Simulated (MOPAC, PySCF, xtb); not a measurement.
The same groups moved round the core (butadiene amino+boryl). Isolated molecules, 0 K electronic values unless said otherwise. One relaxed conformer stands for each flexible species; it need not be the lowest. Strings in code marks are SMILES.

Quantity: electronic energy of isomers of C4H8BN relative to `B/C=C(\N)C=C`, in kcal/mol. Semi-empirical values (MOPAC) are differences of heats of formation.

Level 1: PBE-D3(BJ)/def2-TZVP // PBE0-D4/def2-TZVP (PySCF)
Level 2: PBE/6-31G* // PBE0-D4/def2-TZVP (PySCF)
Level 3: GFN2-xTB (xtb)
Level 4: PM7 // PBE0-D4/def2-TZVP (MOPAC)

```
species         level 1  level 2  level 3  level 4
--------------  -------  -------  -------  -------
`B/C=C/C=C\N`      1.26     0.96     0.80     0.05
`B/C(N)=C/C=C`     5.70     5.43     3.59     2.23
`B/C=C/C=C/N`     -0.04    -0.58    -0.38    -0.86
`B/C(C=C)=C/N`     0.95     0.93     2.68    -4.30
`B/C(N)=C\C=C`     7.12     6.55     3.63     1.70
`B/C=C\C=C/N`      4.22     3.84     2.93     0.95
`BC(=C)C(=C)N`     11.9     11.8     8.77     2.95
`B/C=C(/N)C=C`     0.38     0.56     0.76    -0.70
`B/C(C=C)=C\N`     2.45     1.89     2.16    -3.62
`B/C=C/C(=C)N`     6.37     6.50     4.23     3.68
```
